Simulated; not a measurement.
Dispersion coefficients C6 (hartree bohr^6) between ground-configuration atoms and ions, from the Casimir-Polder integral (3/pi) of alpha_A(iw) alpha_B(iw). Method: scalar-relativistic Kohn-Sham, LB94 model potential, spin-polarised, spherical densities, finite nucleus; open shells are filled with parallel spins first; Fermi nuclear charge, rms radius of each element as measured or else 0.836 A^(1/3) + 0.57 fm; computed with a radial shooting solver on a logarithmic mesh with Libxc functionals. Response by self-consistent Sternheimer equations with the Hartree and adiabatic LDA kernel, the relativistic mass of each level held fixed and spin-orbit coupling left out. For heavy and open-shell atoms this level of theory can miss by tens of per cent.

\begin{tabular}{lrrrrrrrrr}
C6 & K & Ca+ & Sc2+ & Ti3+ & V4+ & Cr5+ & Mn6+ & Fe7+ & Co8+ \\ \hline
K & 1955 &  &  &  &  &  &  &  &  \\
Ca+ & 820.0 & 373.4 &  &  &  &  &  &  &  \\
Sc2+ & 94.50 & 51.77 & 13.25 &  &  &  &  &  &  \\
Ti3+ & 53.95 & 30.50 & 8.760 & 5.938 &  &  &  &  &  \\
V4+ & 35.79 & 20.53 & 6.269 & 4.317 & 3.173 &  &  &  &  \\
Cr5+ & 25.56 & 14.80 & 4.699 & 3.273 & 2.426 & 1.866 &  &  &  \\
Mn6+ & 19.11 & 11.13 & 3.636 & 2.554 & 1.906 & 1.474 & 1.170 &  &  \\
Fe7+ & 14.75 & 8.632 & 2.881 & 2.038 & 1.529 & 1.188 & 0.9464 & 0.7683 &  \\
Co8+ & 11.66 & 6.851 & 2.327 & 1.655 & 1.248 & 0.9733 & 0.7778 & 0.6332 & 0.5232 \\
\end{tabular}

Static polarisabilities (bohr^3): K ([Ar] 4s1) 181.0, Ca+ ([Ar] 4s1) 58.19, Sc2+ ([Ar] 3d1) 4.275, Ti3+ ([Ar] 3d1) 2.260, V4+ ([Ar] 3d1) 1.450, Cr5+ ([Ar] 3d1) 1.016, Mn6+ ([Ar] 3d1) 0.7493, Fe7+ ([Ar] 3d1) 0.5723, Co8+ ([Ar] 3d1) 0.4487. The combination rule 2 Ca Cb / ((alpha_b/alpha_a) Ca + (alpha_a/alpha_b) Cb) gives 1.474 for Mn6+-Cr5+, against 1.474 from the integral.

Run times: 9 timed runs behind this took 0.78 to 1.2 s of wall time each (median 0.88 s), on one thread (processor not recorded).
